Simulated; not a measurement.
Reaction (redistribution): `OBF` + `Cl[SiH2]B1CN1` → `FB[SiH2]Cl` + `OB1CN1`

Gas-phase electronic energies from the program, PBE0-D4/def2-TZVP geometries. CBS: MP2 limit from def2 TZ/QZ plus the TZ coupled-cluster correction, frozen cores. This one scheme is used for every species. Functionals use def2-TZVPP. B3LYP here is the variant with VWN-RPA as its local correlation; programs differ in this. HSE06 is defined as in plane-wave codes. One conformer a species, not always the lowest.

```
             level  ΔE (kJ/mol)  difference from CCSD(T)/CBS
       LDA (SPW92)         81.0                         -2.6
            PBE-D4         77.8                         -5.8
         revPBE-D4         76.5                         -7.1
           BLYP-D4         77.2                         -6.4
         r2SCAN-D4         80.1                         -3.5
            B97M-V         77.8                         -5.8
           PBE0-D4         79.2                         -4.4
          B3LYP-D4         78.6                         -5.0
        r2SCANh-D4         80.4                         -3.2
        r2SCAN0-D4         80.8                         -2.8
          HSE06-D4         79.3                         -4.3
          BHLYP-D4         79.5                         -4.1
      CAM-B3LYP-D4         79.7                         -3.9
           ωB97X-V         77.8                         -5.8
           ωB97M-V         80.0                         -3.6
            B2PLYP         81.0                         -2.6
          PBE-QIDH         82.6                         -1.0
              BLYP         75.5                         -8.1
            r2SCAN         79.6                         -4.0
              PBE0         78.1                         -5.5
             B3LYP         77.0                         -6.6
           r2SCANh         79.8                         -3.8
             HSE06         78.1                         -5.5
         CAM-B3LYP         78.4                         -5.2
           LC-ωPBE         78.3                         -5.3
       HF/def2-SVP         81.8                         -1.8
      MP2/def2-SVP         95.7                         12.1
     CCSD/def2-SVP         90.9                          7.3
  CCSD(T)/def2-SVP         92.5                          8.9
     HF/def2-TZVPP         74.7                         -8.9
    MP2/def2-TZVPP         87.5                          3.9
SCS-MP2/def2-TZVPP         84.6                          1.0
   CCSD/def2-TZVPP         81.7                         -1.9
CCSD(T)/def2-TZVPP         83.7                          0.1
     HF/def2-QZVPP         74.1                         -9.5
    MP2/def2-QZVPP         87.3                          3.7
SCS-MP2/def2-QZVPP         84.3                          0.7
      HF/CBS(def2)         74.0                         -9.6
     MP2/CBS(def2)         87.4                          3.8
    CCSD/CBS(def2)         81.6                         -2.0
       CCSD(T)/CBS         83.6                            0
```

Largest T1 diagnostic among the species: 0.013.

At CCSD(T), def2-SVP lies +8.9 kJ/mol from the extrapolated value and def2-TZVPP +0.1 kJ/mol. Leaving LDA and LC-ωPBE aside and taking each functional with its dispersion term where it has one, the values spread over 6.1 kJ/mol, from revPBE-D4 to PBE-QIDH. LDA lies +4.3 kJ/mol from PBE without D4.

CCSD(T)/CBS has its own doubt, a few kJ/mol and more with outer-core shells, so smaller differences from it don't rank the levels.

Wall-clock times of runs on species here (5 to 10 atoms): CCSD(T)/def2-SVP single point (4 runs), 1.2 to 3.8 s each on 2 to 4 threads; PBE-D4/def2-TZVPP single point (4 runs), 2.1 to 2.5 s each on 2 to 4 threads; CAM-B3LYP-D4/def2-TZVPP single point (4 runs), 2 to 3.9 s each on 2 to 4 threads; r2SCANh-D4/def2-TZVPP single point (4 runs), 2.7 to 6 s each on 2 to 4 threads; MP2/def2-QZVPP single point (3 runs), 13 to 20 s each on 2 to 4 threads; CCSD(T)/def2-QZVPP single point, 80 s on 2 threads. They ran on Arm Neoverse V1 or Arm Neoverse V2 (where recorded). Some hosts were shared with other jobs. The program was a development build.
